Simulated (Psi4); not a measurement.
H4F4In2N2, singlet, at a GFN2-xTB geometry (such geometries of metal compounds can be far from the true shape) (all electrons, no relativity); REVPBE/STO-3G run with Psi4.

Input for Psi4:
```
memory 2 GB

molecule mol {
0 1
  In    1.563896   -0.043304   -0.028792
  In   -1.564088    0.042860    0.007866
  N     0.043194    1.511770    0.120941
  H     0.056212    2.225441   -0.604869
  H     0.064318    1.981021    1.025490
  F     2.568109   -0.046530    1.630436
  F     2.293977   -0.093242   -1.823202
  N    -0.038979   -1.500411    0.214849
  H    -0.069543   -2.265127   -0.456229
  H    -0.036866   -1.902471    1.151544
  F    -2.526984    0.120016    1.689308
  F    -2.338903    0.009022   -1.767775
}

set basis sto-3g
set reference rks
set scf_type pk
set puream true
set d_convergence 1e-8
set dft_radial_points 99
set dft_spherical_points 590

energy('revpbe')
print_variables()
```

**Question.** What does Psi4 print? Leave out banner, timings and long lists.

**Answer.** 
```
   => Loading Basis Set <=

    Name: STO-3G
    Role: ORBITAL
    Keyword: BASIS

         ---------------------------------------------------------
                                   SCF
               by Justin Turney, Rob Parrish, Andy Simmonett
                          and Daniel G. A. Smith
                              RKS Reference
         ---------------------------------------------------------

  ==> Geometry <==

    Molecular point group: c1
    Full point group: C1

    Geometry (in Angstrom), charge = 0, multiplicity = 1:

       Center              X                  Y                   Z               Mass
    ------------   -----------------  -----------------  -----------------  -----------------
         IN           1.563958219081    -0.043136117717    -0.023669107356   114.903878776000
         IN          -1.564025780919     0.043027882283     0.012988892644   114.903878776000
         N            0.043256219081     1.511937882283     0.126063892644    14.003074004430
         H            0.056274219081     2.225608882283    -0.599746107356     1.007825032230
         H            0.064380219081     1.981188882283     1.030612892644     1.007825032230
         F            2.568171219081    -0.046362117717     1.635558892644    18.998403162730
         F            2.294039219081    -0.093074117717    -1.818079107356    18.998403162730
         N           -0.038916780919    -1.500243117717     0.219971892644    14.003074004430
         H           -0.069480780919    -2.264959117717    -0.451106107356     1.007825032230
         H           -0.036803780919    -1.902303117717     1.156666892644     1.007825032230
         F           -2.526921780919     0.120183882283     1.694430892644    18.998403162730
         F           -2.338840780919     0.009189882283    -1.762652107356    18.998403162730

  Running in c1 symmetry.

  Rotational constants: A =      0.05394  B =      0.01540  C =      0.01354 [cm^-1]
  Rotational constants: A =   1616.98722  B =    461.54931  C =    406.04513 [MHz]
  Nuclear repulsion = 1695.392447742608965

  Charge       = 0
  Multiplicity = 1
  Electrons    = 152
  Nalpha       = 76
  Nbeta        = 76

  ==> Algorithm <==

  SCF Algorithm Type is PK.
  DIIS enabled.
  MOM disabled.
  Fractional occupation disabled.
  Guess Type is SAD.
  Energy threshold   = 1.00e-06
  Density threshold  = 1.00e-08
  Integral threshold = 1.00e-12

  ==> Primary Basis <==

  Basis Set: STO-3G
    Blend: STO-3G
    Number of shells: 44
    Number of basis functions: 88
    Number of Cartesian functions: 92
    Spherical Harmonics?: true
    Max angular momentum: 2

  ==> DFT Potential <==

   => LibXC <=

    Version 7.1.2
    S. Lehtola, C. Steigemann, M. J. T. Oliveira, and M. A. L. Marques,  SoftwareX 7, 1–5 (2018) (10.1016/j.softx.2017.11.002)

   => Composite Functional: REVPBE <=

    revPBE GGA Exchange-Correlation Functional

    Y. Zhang and W. Yang, Phys. Rev. Lett. 80, 890, 1998

    Deriv               =              1
    GGA                 =           TRUE
    Meta                =          FALSE

    Exchange Hybrid     =          FALSE
    MP2 Hybrid          =          FALSE

   => Exchange Functionals <=

    1.0000   XC_GGA_X_PBE_R

   => Correlation Functionals <=

    1.0000     XC_GGA_C_PBE

   => LibXC Density Thresholds  <==

    XC_GGA_C_PBE:  1.00E-12
    XC_GGA_X_PBE_R:  1.00E-15

   => Molecular Quadrature <=

    Radial Scheme          =       TREUTLER
    Pruning Scheme         =           NONE
    Nuclear Scheme         =       TREUTLER

    Blocking Scheme        =         OCTREE
    BS radius alpha        =              1
    Pruning alpha          =              1
    Radial Points          =             99
    Spherical Points       =            590
    Total Points           =         647306
    Total Blocks           =           4616
    Max Points             =            256
    Max Functions          =             68
    Weights Tolerance      =       1.00E-15

  ==> Integral Setup <==

  Using in-core PK algorithm.
   Calculation information:
      Number of atoms:                  12
      Number of AO shells:              44
      Number of primitives:            132
      Number of atomic orbitals:        92
      Number of basis functions:        88

      Integral cutoff                 1.00e-12
      Number of threads:                 1

  Performing in-core PK
  Using 15338972 doubles for integral storage.
  We computed 261819 shell quartets total.
  Whereas there are 490545 unique shell quartets.

  ==> DiskJK: Disk-Based J/K Matrices <==

    J tasked:                  Yes
    K tasked:                   No
    wK tasked:                  No
    Schwarz Cutoff:          1E-12

  Minimum eigenvalue in the overlap matrix is 2.9318498438E-01.
  Reciprocal condition number of the overlap matrix is 1.2229082872E-01.
    Using symmetric orthogonalization.

  ==> Pre-Iterations <==

  SCF Guess: Superposition of Atomic Densities via on-the-fly atomic UHF (no occupation information).

   -------------------------
    Irrep   Nso     Nmo
   -------------------------
     A         88      88
   -------------------------
    Total      88      88
   -------------------------

  ==> Iterations <==

                        Total Energy        Delta E     RMS |[F,P]|

   @RKS iter SAD: -11868.08707071702156   -1.18681e+04   0.00000e+00
   @RKS iter   1: -11872.48345262779003   -4.39638e+00   9.47021e-03 DIIS/ADIIS
   @RKS iter   2: -11870.03938815867150    2.44406e+00   2.07127e-02 DIIS/ADIIS
   @RKS iter   3: -11873.04879587435244   -3.00941e+00   2.50092e-03 DIIS/ADIIS
   @RKS iter   4: -11873.06413456345035   -1.53387e-02   2.40563e-03 DIIS/ADIIS
   @RKS iter   5: -11873.09731351503979   -3.31790e-02   9.67476e-04 DIIS/ADIIS
   @RKS iter   6: -11873.10186404031629   -4.55053e-03   1.49521e-04 DIIS/ADIIS
   @RKS iter   7: -11873.10198124959970   -1.17209e-04   6.46952e-05 DIIS
   @RKS iter   8: -11873.10200729927965   -2.60497e-05   2.08487e-05 DIIS
   @RKS iter   9: -11873.10201035000500   -3.05073e-06   6.59755e-07 DIIS
   @RKS iter  10: -11873.10201035263162   -2.62662e-09   2.04248e-07 DIIS
   @RKS iter  11: -11873.10201035283171   -2.00089e-10   1.07113e-07 DIIS
   @RKS iter  12: -11873.10201035291720   -8.54925e-11   2.26386e-08 DIIS
   @RKS iter  13: -11873.10201035292630   -9.09495e-12   9.94528e-09 DIIS
  Energy and wave function converged.

  ==> Post-Iterations <==

   Electrons on quadrature grid:
      Ntotal   =  151.9999925557 ; deviation = -7.444e-06

    Orbital Energies [Eh]
    ---------------------

    Doubly Occupied:

       1A   -973.950653     2A   -973.950624     3A   -140.631745
       4A   -140.631404     5A   -133.650214     6A   -133.650185
       7A   -133.649755     8A   -133.649729     9A   -133.649722
      10A   -133.649697    11A    -25.211430    12A    -25.210244
      13A    -23.805414    14A    -23.805376    15A    -23.799090
      16A    -23.799055    17A    -22.636546    18A    -22.636501
      19A    -22.635064    20A    -22.634423    21A    -22.633912
      22A    -22.633650    23A    -15.100777    24A    -15.100751
      25A    -15.100525    26A    -15.100487    27A    -15.099446
      28A    -15.099421    29A    -15.098455    30A    -15.098428
      31A    -15.098416    32A    -15.098390    33A    -13.779462
      34A    -13.779176    35A     -3.330889    36A     -3.330697
      37A     -2.305506    38A     -2.305433    39A     -2.305279
      40A     -2.305238    41A     -2.304763    42A     -2.304193
      43A     -0.848208    44A     -0.848182    45A     -0.843191
      46A     -0.842916    47A     -0.730853    48A     -0.726080
      49A     -0.400105    50A     -0.394087    51A     -0.334445
      52A     -0.266697    53A     -0.226859    54A     -0.211809
      55A     -0.182524    56A     -0.177999    57A     -0.164895
      58A     -0.162817    59A     -0.129093    60A     -0.123738
      61A     -0.122703    62A     -0.118105    63A     -0.116876
      64A     -0.112177    65A     -0.111281    66A     -0.095478
      67A     -0.091713    68A     -0.085650    69A     -0.055417
      70A     -0.044131    71A     -0.041054    72A     -0.040742
      73A     -0.038809    74A     -0.037154    75A     -0.037138
      76A     -0.032485

    Virtual:

      77A      0.120582    78A      0.157936    79A      0.197356
      80A      0.233179    81A      0.255985    82A      0.271671
      83A      0.344047    84A      0.350400    85A      0.355926
      86A      0.382062    87A      0.384401    88A      0.403467

    Final Occupation by Irrep:
              A
    DOCC [    76 ]
    NA   [    76 ]
    NB   [    76 ]

  @RKS Final Energy: -11873.10201035292630

   => Energetics <=

    Nuclear Repulsion Energy =           1695.3924477426089652
    One-Electron Energy =              -19836.8675528470848803
    Two-Electron Energy =                6638.8296549083079299
    DFT Exchange-Correlation Energy =    -370.4565601567565523
    Empirical Dispersion Energy =           0.0000000000000000
    VV10 Nonlocal Energy =                  0.0000000000000000
    Total Energy =                     -11873.1020103529262997

Computation Completed

Properties will be evaluated at   0.000000,   0.000000,   0.000000 [a0]

Properties computed using the SCF density matrix

 Multipole Moments:

 ------------------------------------------------------------------------------------
     Multipole            Electronic (a.u.)      Nuclear  (a.u.)        Total (a.u.)
 ------------------------------------------------------------------------------------

 L = 1.  Multiply by 2.5417464519 to convert [e a0] to [Debye]
 Dipole X            :         -0.0152675            0.0178887            0.0026212
 Dipole Y            :         -0.0399606            0.0482506            0.0082899
 Dipole Z            :         -1.2937781            1.4714819            0.1777038
 Magnitude           :                                                    0.1779164

 ------------------------------------------------------------------------------------

  Variable Map:
  ----------------------------------------------------------------------------
  "CURRENT ENERGY"              =>  -11873.102010352926
  "CURRENT REFERENCE ENERGY"    =>  -11873.102010352926
  "DD SOLVATION ENERGY"         =>       0.000000000000
  "DFT FUNCTIONAL TOTAL ENERGY" =>  -11873.102010352926
  "DFT TOTAL ENERGY"            =>  -11873.102010352926
  "DFT VV10 ENERGY"             =>       0.000000000000
  "DFT XC ENERGY"               =>    -370.456560156757
  "GRID ELECTRONS ALPHA"        =>      75.999996277852
  "GRID ELECTRONS BETA"         =>      75.999996277852
  "GRID ELECTRONS TOTAL"        =>     151.999992555704
  "NUCLEAR REPULSION ENERGY"    =>    1695.392447742609
  "ONE-ELECTRON ENERGY"         =>  -19836.867552847085
  "PCM POLARIZATION ENERGY"     =>       0.000000000000
  "PE ENERGY"                   =>       0.000000000000
  "SCF ITERATION ENERGY"        =>  -11873.102010352926
  "SCF ITERATIONS"              =>      13.000000000000
  "SCF TOTAL ENERGY"            =>  -11873.102010352926
  "TWO-ELECTRON ENERGY"         =>    6638.829654908308
  "XC GRID RADIAL POINTS"       =>      99.000000000000
  "XC GRID SPHERICAL POINTS"    =>     590.000000000000
  "XC GRID TOTAL POINTS"        =>  647306.000000000000

  Array Variable Map:
  ----------------------------------------------------------------------------
  "CURRENT DIPOLE"              =>       0.002621201206 ... 0.177703813721 1 by 3
  "SCF DIPOLE"                  =>       0.002621201206 ... 0.177703813721 1 by 3
  "SCF TOTAL ENERGIES"          =>  -11868.087070717022 ... -11873.102010352926 1 by 14
```
